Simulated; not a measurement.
**Molecular dynamics of H$_{3}$C$_{2}$N**

Input file:

```yaml
accuracy: low
crystal:
  lattice:
    - [7.474581, 0.0, 0.0]
    - [0.0, 7.474581, 0.0]
    - [0.0, 0.0, 7.474581]
  atoms:
    - { symbol: C, position: [0.11082822, 0.20403766, 0.78513644] }
    - { symbol: C, position: [0.2290791, 0.28418411, 0.91723696] }
    - { symbol: "N", position: [0.32193986, 0.34682679, 1.02575298] }
    - { symbol: H, position: [0.08911046, 0.29440064, 0.67002284] }
    - { symbol: H, position: [0.16784665, 0.07655593, 0.73607935] }
    - { symbol: H, position: [-0.0198382, 0.17181176, 0.84480716] }
    - { symbol: C, position: [1.06514087, 0.92074698, 0.30457475] }
    - { symbol: C, position: [1.01987053, 0.82515841, 0.14001297] }
    - { symbol: "N", position: [0.98619854, 0.75037639, 0.00699058] }
    - { symbol: H, position: [1.14841539, 0.83441117, 0.39057437] }
    - { symbol: H, position: [1.13975037, 1.0439979, 0.27321398] }
    - { symbol: H, position: [0.93988131, 0.95962765, 0.37376945] }
    - { symbol: C, position: [0.75826323, 0.38858893, 0.08922068] }
    - { symbol: C, position: [0.86055742, 0.36610571, 0.25305905] }
    - { symbol: "N", position: [0.94161574, 0.34890918, 0.3851753] }
    - { symbol: H, position: [0.83004548, 0.48280306, 0.00120384] }
    - { symbol: H, position: [0.73917851, 0.25880202, 0.02224298] }
    - { symbol: H, position: [0.62510415, 0.44400609, 0.11915728] }
    - { symbol: C, position: [0.42659739, 0.79290593, 0.93358576] }
    - { symbol: C, position: [0.52508347, 0.82774832, 1.09627826] }
    - { symbol: "N", position: [0.60276245, 0.85571759, 1.22818272] }
    - { symbol: H, position: [0.44534349, 0.90408817, 0.83992448] }
    - { symbol: H, position: [0.47285023, 0.66990052, 0.8686987] }
    - { symbol: H, position: [0.28370175, 0.77453452, 0.96183576] }
    - { symbol: C, position: [0.44966071, 0.24849598, 0.44380713] }
    - { symbol: C, position: [0.39115817, 0.4248846, 0.49987218] }
    - { symbol: "N", position: [0.34403339, 0.56643121, 0.54468989] }
    - { symbol: H, position: [0.58581721, 0.22110329, 0.4912756] }
    - { symbol: H, position: [0.36141694, 0.14510709, 0.50023389] }
    - { symbol: H, position: [0.44388535, 0.23913941, 0.29704503] }
    - { symbol: C, position: [0.80088125, 0.6938196, 0.6074333] }
    - { symbol: C, position: [0.7676064, 0.87465492, 0.66841966] }
    - { symbol: "N", position: [0.73447971, 1.01957098, 0.71462861] }
    - { symbol: H, position: [0.73642613, 0.59767847, 0.69792238] }
    - { symbol: H, position: [0.74412009, 0.67775635, 0.47277544] }
    - { symbol: H, position: [0.94507682, 0.66540527, 0.60522733] }
basis:
  ecutwfc: 420.0
kpoints:
  mp_grid: { grid: [1, 1, 1] }
hamiltonian:
  xc: pbe
  dispersion: d3bj
scf:
  occupations: { method: fermi_dirac, width: 0.02 }
  lower_state_search: "off"
md:
  timestep: 0.5
  n_steps: 300
  ensemble: nvt_langevin
  temperature: 400.0
  initial_velocities: maxwell_boltzmann
  seed: 56400
  friction: 0.02
```

Run as:

```bash
$ dft run input.yaml --threads 1 --pin off --max-ram 3072MiB --backend cpu --events-out ev --progress --plain --runs-dir out
```

It starts from a partly relaxed structure (largest force component 0.65 eV/Å).

Output, in part (step lines):

```
md step     0: t =     0.00 fs  T =   388.9 K  F+E_penalty+E_count = -5602.47311109 eV  E_kin = 1.809640 eV  (10 SCF iters)
md step     1: t =     0.50 fs  T =   390.6 K  F+E_penalty+E_count = -5602.42297401 eV  E_kin = 1.817500 eV  (8 SCF iters)
md step     2: t =     1.00 fs  T =   365.0 K  F+E_penalty+E_count = -5602.30049223 eV  E_kin = 1.698673 eV  (8 SCF iters)
md step     3: t =     1.50 fs  T =   331.6 K  F+E_penalty+E_count = -5602.14192240 eV  E_kin = 1.543202 eV  (8 SCF iters)
md step     4: t =     2.00 fs  T =   324.3 K  F+E_penalty+E_count = -5601.97858329 eV  E_kin = 1.509028 eV  (8 SCF iters)
md step     5: t =     2.50 fs  T =   302.6 K  F+E_penalty+E_count = -5601.83986010 eV  E_kin = 1.408298 eV  (6 SCF iters)
md step     6: t =     3.00 fs  T =   279.8 K  F+E_penalty+E_count = -5601.75404770 eV  E_kin = 1.301848 eV  (6 SCF iters)
md step     7: t =     3.50 fs  T =   292.9 K  F+E_penalty+E_count = -5601.72878891 eV  E_kin = 1.363126 eV  (6 SCF iters)
[... lines left out ...]
```

The steps, from the saved trajectory:

```csv
time (fs),T (K),potential energy less start (eV)
0.0,389,0.000
5.0,317,0.644
10.0,349,0.675
15.0,320,0.801
20.0,277,1.098
25.0,281,1.215
30.0,283,1.354
35.0,330,1.304
40.0,324,1.109
45.0,387,1.124
50.0,278,1.298
55.0,279,1.439
60.0,279,1.512
65.0,294,1.553
70.0,324,1.513
75.0,348,1.716
80.0,330,1.760
85.0,405,1.620
90.0,363,1.663
95.0,381,1.509
100.0,369,1.680
105.0,388,1.528
110.0,403,1.548
115.0,317,1.995
120.0,431,1.679
125.0,382,1.813
130.0,374,1.845
135.0,349,1.705
140.0,364,1.667
145.0,411,1.464
150.0,388,1.496
```

All steps were run. A run of 0.15 ps of so small a system gives no equilibrium averages. Limits of this set-up: coarse k mesh, low accuracy level.

Mean squared displacements from the first frame to the last, about the centre of mass: C 0.11 Å², N 0.23 Å², H 0.36 Å².

Last frame:

```xyz
36
Lattice="7.4746 0.0000 0.0000 0.0000 7.4746 0.0000 0.0000 0.0000 7.4746" Properties=species:S:1:pos:R:3
C 0.733 1.186 5.923
C 1.719 2.075 6.649
N 2.418 2.716 7.279
H 0.472 1.685 5.028
H 1.166 0.286 5.589
H -0.133 0.986 6.590
C 8.407 6.848 2.486
C 7.846 6.018 1.410
N 7.440 5.542 0.425
H 9.207 6.353 3.018
H 8.811 7.694 1.901
H 7.636 7.216 3.066
C 5.619 3.022 1.087
C 6.634 2.829 2.100
N 7.428 2.717 2.951
H 5.778 4.043 0.705
H 5.895 2.552 0.150
H 4.639 2.832 1.450
C 3.222 5.820 7.092
C 3.900 6.503 8.202
N 4.309 6.851 9.246
H 2.733 6.452 6.385
H 3.860 5.358 6.333
H 2.601 5.101 7.616
C 3.109 1.856 3.209
C 3.298 3.211 3.502
N 3.376 4.258 3.947
H 3.893 1.282 3.806
H 2.076 1.478 3.396
H 3.276 1.564 2.144
C 6.037 5.340 4.790
C 5.553 6.652 5.104
N 5.200 7.718 5.362
H 5.654 4.597 5.436
H 5.614 5.230 3.783
H 7.171 5.301 4.790
```

Time of the run: 13 min on 1 thread of Arm Neoverse V1 (shared host), peak memory 0.44 GiB.
